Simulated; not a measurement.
Harmonic frequencies (cm⁻¹) at PBE0-D4/def2-TZVP from the program: 150, 151, 197, 209, 261, 309, 382, 578, 688, 743, 766, 834, 866, 890, 937, 1278, 1443, 1444, 2206, 2437, 3054, 3139, 3150, 3914.

Each molecule was computed in one conformer, which needn't be the lowest.

Q: Which molecule is it?
A. `C[SiH](O)[SeH]`
B. `CO[SiH2][SeH]`
C. `OC[SiH2][SeH]`
D. `[OH][GeH]1[NH]C=[C]1F`

A: A.

Wall-clock times of runs on species here: PBE0-D4/def2-TZVP vibrational analysis (4 runs), 77 s to 4.2 min each. They ran on 4 threads of Arm Neoverse V1 or Intel Xeon 6975P-C (where recorded). Some shared hosts; development build.
